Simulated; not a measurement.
An input meant for Mn2(F)4 (Mn2F4) (charge 0, multiplicity 13; atoms displaced at random, 0.08 Å in each coordinate).

```yaml
crystal:
  periodic: [false, false, false]
  atoms:
    - {symbol: Mn, position_ang: [0.792414, -0.483995, -1.308449]}
    - {symbol: F, position_ang: [1.429245, -1.030026, -2.740548]}
    - {symbol: F, position_ang: [0.145806, 1.154221, -0.311534]}
    - {symbol: Mn, position_ang: [-0.623126, 0.466403, 1.270969]}
    - {symbol: F, position_ang: [-1.474448, 1.034245, 2.840449]}
    - {symbol: F, position_ang: [-0.256399, -1.142909, 0.286713]}
basis:
  gaussian: {orbitals: cc-pVDZ}
magnetization: {spin_polarized: true, initial_magnetization: 12}
hamiltonian: {xc: {name: HF}}
correlation: {active_space: {window: {electrons: 40, orbitals: 30}}}
scf: {omitted_lower_state_checks: [starts]}
```

```sh
$ dft run in.yaml --threads 4 --pin off --events-out ev --progress --plain --max-ram 8704MiB
```

Output, abridged:

```
Error: invalid value for `correlation.active_space`: it starts from restricted Hartree–Fock orbitals; set hamiltonian.xc: hf without magnetization.spin_polarized
```

Run time: the run behind this (6 atoms in its input) lasted 0.05 s of wall time on 4 threads of Arm Neoverse V1. The host was shared, and the program was a development build.
